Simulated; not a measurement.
The gradient vanishes at this geometry of PbH4.

```xyz
5

Pb     0.0000    -0.2411     1.1673
H      1.0310     0.6614    -0.3372
H      0.0000     0.7799    -0.5799
H     -1.0310     0.6614    -0.3372
H      0.0000    -1.7206     0.0871
```
Charge 0, spin multiplicity 1.

Question: Minimum or saddle, according to CAM-B3LYP/def2-TZVP with def2 ECPs, restricted as run?

Answer: First-order saddle, 1635i cm⁻¹. Modes (cm⁻¹): 1635i, 573, 750, 977, 1241, 1354 (the lowest ones). The lowest imaginary mode moves mainly H3, H2, H4. Stepping along it and relaxing lowers the energy by 0.86 eV: it ends as a complex of H2Pb + H2 (closest contact Pb1···H3 2.6 Å); an H2 unit (H2–H3 0.76 Å) sits side-on at Pb1, and the point group is then Cs (minimum of the loosely bound pieces). Spin–orbit coupling is left out, which matters for heavy atoms. At the end point: Distances between the pieces and their soft modes are only loosely converged.
